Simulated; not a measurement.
Ideal-gas functions of CH4BClOSn (`[Cl][SnH]1[CH2]B[O]1`) at 400 K and 1 bar, from a frequency run at PBE0-D4/def2-TZVP.

Molar mass 197.02 g/mol, point group C1 (symmetry number 1), electronic degeneracy 1, moments of inertia 111.682, 313.659, 330.385 u Å². Harmonic wavenumbers (cm⁻¹, unscaled): 90, 123, 210, 366, 423, 487, 509, 543, 583, 733, 792, 814, 997, 1019, 1068, 1318, 1389, 1952, 2598, 3099, 3161.

Use S(trans) = R[1.5 ln M + 2.5 ln T − 1.1517]; rotational temperatures θ = 24.2544 K / I; S(rot) = R[ln(√π/σ · √(T³/θAθBθC)) + 1.5]; for each mode x = 1.438777 ν̃/T, S = R[x/(eˣ − 1) − ln(1 − e⁻ˣ)] and H = RT x/(eˣ − 1); 1 cm⁻¹ = 0.0119627 kJ/mol; R = 8.31446 J/(mol·K).

**Question.** By hand: the entropy, in J/(mol·K).

**Answer.** Translation 180.9. Rotation: θ = 0.2172, 0.0773, 0.0734 K, giving 119.8. Vibration, mode by mode: 17.73, 15.16, 10.84, 6.60, 5.58, 4.64, 4.36, 3.96, 3.53, 2.31, 1.95, 1.83, 1.08, 1.02, 0.88, 0.42, 0.34, 0.06, 0.01, 0.00, 0.00, in all 82.3. Electronic 0.0. Sum 383.0 J/(mol·K).

**Question.** By hand: H − E and G − E in kJ/mol, counted from the electronic energy.

**Answer.** Zero-point energy ½ × 22274 × 0.0119627 = 133.2; thermal vibration 18.2; translation, rotation and pV give 4 RT = 13.3. H − E = 164.7 kJ/mol, and G − E = 164.7 − 400 × 383.0/1000 = 11.5 kJ/mol.

Vibration gives 21 % of the entropy, 32.9 J/(mol·K) of it from the modes under 150 cm⁻¹: soft modes count most, and the harmonic formula is weakest for them. The sum counts one conformer and one mirror image; others add a mixing term.

Wall-clock times of runs on this molecule (9 atoms): PBE0-D4/def2-TZVP relaxation, 50 s; PBE0-D4/def2-TZVP vibrational analysis, 4.1 min. They ran on 4 threads (processor not recorded). The program was a development build.
